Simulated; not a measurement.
Relaxation of a periodic cell of 13 atoms, Sn5S8 (surface 1T-SnS2 monolayer, adsorbate Sn), to a largest force component of 0.03 eV/Å in at most 60 steps.

All numbers below come from DFT PBE, scalar-relativistic, plane waves, PAW. Settings: cutoff 420 eV, k mesh 2x2x1, gaussian smearing 0.02 eV, no spin polarisation.

```xyz
13
Lattice="7.4000 0.0000 0.0000 -3.7000 6.4086 0.0000 0.0000 0.0000 14.9000" Properties=species:S:1:pos:R:3:forces:R:3
Sn 0.000 0.000 2.450 0.03 -0.02 -3.24
S 1.850 1.068 3.900 0.63 0.36 0.89
S 0.000 2.136 1.000 -0.01 0.00 -0.21
Sn -1.850 3.204 2.450 0.78 0.48 -0.83
S 0.000 4.272 3.900 0.00 0.00 0.69
S -1.850 5.340 1.000 0.00 0.00 -0.21
Sn 3.700 0.000 2.450 -0.02 -0.92 -0.83
S 5.550 1.068 3.900 -0.73 0.42 0.81
S 3.700 2.136 1.000 0.01 -0.01 -0.07
Sn 1.850 3.204 2.450 -0.78 0.45 -0.80
S 3.700 4.272 3.900 0.00 -0.73 0.89
S 1.850 5.340 1.000 0.00 0.01 -0.21
Sn -0.019 0.011 5.300 0.09 -0.05 3.12
```

Q: Where does it end, and by what steps?

A: It converged. Limits of this set-up: slab without dipole correction. After 5 steps the energy has fallen by 1.179 eV; Sn13 moved furthest, 0.32 Å.

| step | energy less start (eV) | largest force component (eV/Å) | accepted |
| --- | --- | --- | --- |
| 0 | 0.0000 | 3.238 | yes |
| 1 | -0.9075 | 0.598 | yes |
| 2 | -1.1528 | 0.429 | yes |
| 3 | -1.1729 | 0.144 | yes |
| 4 | -1.1767 | 0.067 | yes |
| 5 | -1.1792 | 0.027 | yes |

```xyz
13
Lattice="7.4000 0.0000 0.0000 -3.7000 6.4086 0.0000 0.0000 0.0000 14.9000" Properties=species:S:1:pos:R:3
Sn -0.001 0.001 2.131
S 1.779 1.029 3.982
S -0.001 2.224 0.860
Sn -1.793 3.239 2.447
S -0.002 4.273 4.026
S -1.776 5.298 0.860
Sn 3.699 -0.066 2.447
S 5.618 1.029 3.982
S 3.699 2.137 1.059
Sn 1.790 3.239 2.447
S 3.699 4.354 3.982
S 1.774 5.298 0.860
Sn -0.002 0.001 5.620
```

The run took 33 s on 2 threads of Arm Neoverse V2, on a shared host, peak memory 0.98 GiB.
